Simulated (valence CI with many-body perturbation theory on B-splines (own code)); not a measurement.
Results of a calculation; reference values are marked as such.
# Level structure of Fr⁸²⁺

Level of theory: relativistic CI+MBPT: three valence electrons over a frozen Dirac-Fock core [He], a basis of 11 s, 11 p, 9 d, 7 f, 5 g, 2 h, 1 i functions for each j, with the one-electron correlation potential Σ1 (screened to all orders), the two-electron term Σ2, the three-electron term Σ3, Breit, model QED; selected single and double excitations, second order for the rest (own B-spline code, finite nucleus).

The last digits are not significant, and no measured levels were compared; by estimate large intervals hold to a few tenths of a per cent, small ones and those within an open d or f shell to about a per cent.

Levels 1 to 45 of 103, with energies above the lowest level, (2s^2 2p1/2) J=1/2. "Leading %" is the weight of the configuration and term that name the level; weights of strongly mixed levels are sums over their largest components and can fall short. In the jj column 3d3/2^4 stands for four electrons in 3d with j = 3/2.

```csv
No.,Configuration,Term,J,E (Ry),Leading %,Second component,Leading jj
1,2s2.2p,2P°,1/2,0.0,100,,2s^2 2p1/2 (100 %)
2,2s.2p2,4P,1/2,26.8,47,32 % 2s.2p2 2S,2s 2p1/2^2 (100 %)
3,2s2.2p,2P°,3/2,229.0,99,,2s^2 2p3/2 (99 %)
4,2s.2p2,4P,3/2,248.1,89,8 % 2s.2p2 2D,2s 2p1/2 2p3/2 (100 %)
5,2s.2p2,2D,5/2,251.2,65,35 % 2s.2p2 4P,2s 2p1/2 2p3/2 (100 %)
6,2s.2p2,2P,1/2,258.2,68,32 % 2s.2p2 4P,2s 2p1/2 2p3/2 (100 %)
7,2s.2p2,2D,3/2,258.3,60,39 % 2s.2p2 2P,2s 2p1/2 2p3/2 (100 %)
8,2p3,2P°,3/2,285.7,49,27 % 2p3 2D°,2p1/2^2 2p3/2 (99 %)
9,2s.2p2,4P,5/2,478.4,65,35 % 2s.2p2 2D,2s 2p3/2^2 (100 %)
10,2s.2p2,2S,1/2,488.5,68,21 % 2s.2p2 4P,2s 2p3/2^2 (100 %)
11,2s.2p2,2P,3/2,488.6,58,32 % 2s.2p2 2D,2s 2p3/2^2 (100 %)
12,2p3,4S°,3/2,510.1,56,44 % 2p3 2D°,2p1/2 2p3/2^2 (100 %)
13,2p3,2D°,5/2,511.6,100,,2p1/2 2p3/2^2 (100 %)
14,2p3,2P°,1/2,517.1,100,,2p1/2 2p3/2^2 (100 %)
15,2p3,2P°,3/2,743.1,51,28 % 2p3 2D°,2p3/2^3 (100 %)
16,2s2.3s,2S,1/2,1152.7,98,,2s^2 3s (98 %)
17,2s2.3p,2P°,1/2,1161.3,97,,2s^2 3p1/2 (97 %)
18,2s.2p.3s,4P°,1/2,1170.7,86,13 % 2s.2p.3s 2P°,2s 2p1/2 3s (99 %)
19,2s.2p.3s,4P°,3/2,1173.1,57,42 % 2s.2p.3s 2P°,2s 2p1/2 3s (100 %)
20,2s.2p.3s,2P°,1/2,1176.1,95,,2s 2p1/2 3s (99 %)
21,2s.2p.3p,4D,1/2,1177.9,72,22 % 2s.2p.3p 2P,2s 2p1/2 3p1/2 (100 %)
22,2s.2p.3p,4D,3/2,1180.3,38,35 % 2s.2p.3p 2D,2s 2p1/2 3p1/2 (100 %)
23,2s.2p.3p,4P,1/2,1184.9,44,31 % 2s.2p.3p 2S,2s 2p1/2 3p1/2 (99 %)
24,2p2.3s,4P,1/2,1202.2,44,32 % 2p2.3s 2S,2p1/2^2 3s (98 %)
25,2p2.3p,2P°,1/2,1208.9,47,37 % 2p2.3p 4D°,2p1/2^2 3p1/2 (98 %)
26,2s2.3p,2P°,3/2,1228.9,98,,2s^2 3p3/2 (98 %)
27,2s2.3d,2D,3/2,1234.0,98,,2s^2 3d3/2 (98 %)
28,2s.2p.3p,4P,3/2,1246.8,31,26 % 2s.2p.3p 4D,2s 2p1/2 3p3/2 (100 %)
29,2s.2p.3p,2D,5/2,1249.1,36,35 % 2s.2p.3p 4D,2s 2p1/2 3p3/2 (86 %)
30,2s.2p.3p,2D,3/2,1249.9,42,26 % 2s.2p.3p 2P,2s 2p1/2 3p3/2 (100 %)
31,2s.2p.3p,2P,1/2,1250.2,45,21 % 2s.2p.3p 2S,2s 2p1/2 3p3/2 (100 %)
32,2s.2p.3d,4F°,3/2,1250.9,68,14 % 2s.2p.3d 2D°,2s 2p1/2 3d3/2 (100 %)
33,2s2.3d,2D,5/2,1251.5,85,6 % 2s.2p.3p 4D,2s^2 3d5/2 (85 %)
34,2s.2p.3d,4F°,5/2,1253.5,37,37 % 2s.2p.3d 2F°,2s 2p1/2 3d3/2 (100 %)
35,2s.2p.3d,2P°,3/2,1255.0,30,24 % 2s.2p.3d 2D°,2s 2p1/2 3d3/2 (100 %)
36,2s.2p.3d,4D°,1/2,1255.3,52,42 % 2s.2p.3d 2P°,2s 2p1/2 3d3/2 (100 %)
37,2s.2p.3d,4P°,5/2,1268.8,32,30 % 2s.2p.3d 4D°,2s 2p1/2 3d5/2 (100 %)
38,2s.2p.3d,2F°,7/2,1271.3,42,35 % 2s.2p.3d 4F°,2s 2p1/2 3d5/2 (100 %)
39,2s.2p.3d,2P°,3/2,1272.2,38,29 % 2s.2p.3d 2D°,2s 2p1/2 3d5/2 (94 %)
40,2s.2p.3d,2F°,5/2,1272.2,44,27 % 2s.2p.3d 2D°,2s 2p1/2 3d5/2 (100 %)
41,2p2.3p,2P°,3/2,1278.0,34,18 % 2p2.3p 4D°,2p1/2^2 3p3/2 (93 %)
42,2p2.3d,2D,3/2,1281.7,43,31 % 2p2.3d 4F,2p1/2^2 3d3/2 (98 %)
43,2p2.3d,2D,5/2,1299.6,37,18 % 2p2.3d 4D,2p1/2^2 3d5/2 (98 %)
44,2s.2p.3s,4P°,5/2,1400.5,100,,2s 2p3/2 3s (100 %)
45,2s.2p.3s,2P°,3/2,1403.1,75,25 % 2s.2p.3s 4P°,2s 2p3/2 3s (100 %)
```

The ionisation energy to 2s2 1S_0 of the next ion comes out as 27582 eV (NIST: 27590 ± 170 eV (theoretical)). All 103 levels together are meant to be complete up to 1535.7 Ry.

Cost: the run behind this needed 78 s on one thread of Intel Xeon 6975P-C (Granite Rapids). The host was shared with other jobs.
